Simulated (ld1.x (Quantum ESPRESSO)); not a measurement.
**Transferability test, PAW potential for Ag**

| Property | Result |
| --- | --- |
| Element | silver (Ag) |
| Generator | ld1.x (Quantum ESPRESSO) 7.5 |
| Type | PAW |
| Functional | LDA (PZ) |
| Relativity | fully relativistic |
| Frozen core | [Kr] |
| Valence charge | 11 |
| Reference configuration | 4d10 5s1 5p0 |
| Partial waves | 5s (bound): rcut 2.20, rcutus 2.90 bohr; 5s channel at 0.45 Ry: rcut 2.20, rcutus 2.90 bohr; 5p (bound, empty): rcut 3.25, rcutus 4.25 bohr; 5p channel at 1.5 Ry: rcut 3.25, rcutus 4.25 bohr; 4d (bound): rcut 1.70, rcutus 1.90 bohr; 4d channel at 1 Ry: rcut 1.70, rcutus 1.90 bohr |
| Local potential | all-electron potential smoothed inside 3.90 bohr (lloc = -1) |
| Core correction | Bessel-smoothed model core, default radius (core density twice the valence density) |
| Augmentation charge | BESSEL, radius 1.90 bohr |

Open shells are filled in proportion to 2j + 1 (rel_dist='average').

Energies are relative to the spin-unpolarised reference configuration 4d10 5s1 5p0; without spin polarisation the order of configurations can differ from experiment. Not all tests gave a result: 2 of 7 tests not solved or not reliable. Left out of the table: 4d8 5s0 5p0 (pseudo-atom not self-consistent, printed error -1.1 eV); 4d7 5s0 5p0 (solver errors, printed error -500 eV).

```json
{"valence configuration": "4d10 5s0 5p0", "charge": "+1", "ΔE all-electron (eV)": "8.104", "error AE − PS (meV)": "-1.9"}
{"valence configuration": "4d9 5s0 5p0", "charge": "+2", "ΔE all-electron (eV)": "30.489", "error AE − PS (meV)": "-53"}
{"valence configuration": "4d9 5s1 5p1", "charge": "0", "ΔE all-electron (eV)": "8.567", "error AE − PS (meV)": "-39"}
{"valence configuration": "4d9 5s1 5p0", "charge": "+1", "ΔE all-electron (eV)": "13.381", "error AE − PS (meV)": "-42"}
{"valence configuration": "4d9 5s2 5p0", "charge": "0", "ΔE all-electron (eV)": "3.962", "error AE − PS (meV)": "-37"}
```

The ghost test of this file was not conclusive.

Timing: the run behind this needed 4.8 s of wall time on one thread (processor not recorded).
